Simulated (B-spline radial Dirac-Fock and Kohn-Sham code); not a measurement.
# Subshell cross sections of Rf²⁺, photon energy 539 eV

System: rutherfordium as Rf²⁺, configuration 1s2 2s2 2p6 3s2 3p6 3d10 4s2 4p6 4d10 4f14 5s2 5p6 5d10 5f14 6s2 6p6 7s2 (predicted ground configuration).

The run's input, task.json:

```json
{"items": [{
  "Z": 104,
  "q": 2,
  "cfg": [[1, 0, 2], [2, 0, 2], [2, 1, 6], [3, 0, 2], [3, 1, 6], [3, 2, 10], [4, 0, 2], [4, 1, 6], [4, 2, 10], [4, 3, 14], [5, 0, 2], [5, 1, 6], [5, 2, 10], [5, 3, 14], [6, 0, 2], [6, 1, 6], [7, 0, 2]],
  "A": 267,
  "rrms": 5.9532,
  "do": ["binding", "quiet", "photo"],
  "hv": [50.9, 60, 80, 100, 400, 539.0, 945.0, 1010.0, 6000, 9251.7, 15800.0, 40000, 49900.0, 80000.0, 100000, 109000.0]
}]}
```

Command: `python xray_run.py task.json out`

These are calculated numbers from a radial B-spline solver; the model is a relativistic central-field model (Hartree-Slater potential of the initial state, Latter tail, multipole expansion of the photon field, Dirac-Fock thresholds). The asymmetry parameter β is from the dipole term alone. Kinetic energies are from the vacuum level.

```csv
subshell,electrons,binding (eV),kinetic (eV),σ (kb),β
5p1/2,2,479.0,60.01,56.5,1.30
5p3/2,4,354.7,184.3,158,-0.39
5d3/2,4,217.8,321.2,90.6,-0.81
5d5/2,6,199.3,339.7,169,-0.20
5f5/2,6,43.73,495.3,218,0.22
5f7/2,8,40.84,498.2,?,?
6s,2,107.1,431.9,11.6,0.37
6p1/2,2,75.19,463.8,8.21,0.04
6p3/2,4,53.20,485.8,29.8,0.23
7s,2,22.14,516.9,1.79,0.48
```

Question: What are σ and β for 5f7/2?

Answer: σ = 297 kb, the largest of all subshells and 29 % of the total, and β = 0.31.
